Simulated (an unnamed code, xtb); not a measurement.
One start relaxed at several levels (xtb for GFN2-xTB, else the unnamed code in def2-TZVP; correlated levels with the program's default frozen cores; the unnamed code runs restricted): MgH2, start shape: linear.

```xyz
3

Mg     0.0000     0.0000     0.0000
H      0.5486     1.1630     1.2241
H     -0.5486    -1.1630    -1.2241
```
Charge 0, spin multiplicity 1.

Bonds are judged by distance (1.2 times the sum of covalent radii, 1.32 for bridging hydrogen, 1.5 where pieces are held stiffly; atoms across a flat four-ring of two O, N, S or halogen bridges, and doubly bridged s-block atoms, are not joined).

```
level      first stationary point  lowering from it (kcal/mol)     final structure  point group  Mg–H bonds (Å)  lowest mode (cm⁻¹)  rough cost (core-s, shared machine)
---------  ----------------------  ---------------------------  ------------------  -----------  --------------  ------------------  -----------------------------------
GFN2-xTB                  minimum                          0.0  same bonds, linear          D∞h           1.628                 289                                    -
HF                        minimum                          0.0  same bonds, linear          D∞h           1.706                 470                                    5
CAM-B3LYP                 minimum                          0.0  same bonds, linear          D∞h           1.693                 468                                    8
MP2                       minimum                          0.0  same bonds, linear          D∞h           1.694                 452                                    6
CCSD(T)                   minimum                          0.0  same bonds, linear          D∞h             [?]                 [?]                                   20
```

Task: Estimate the withheld CCSD(T) entries.

Result: 
- CCSD(T), Mg–H bonds (Å): 1.699
- CCSD(T), lowest mode (cm⁻¹): 434

MP2, CCSD(T): Frozen core orbitals: 1, fewer than the noble-gas cores hold.
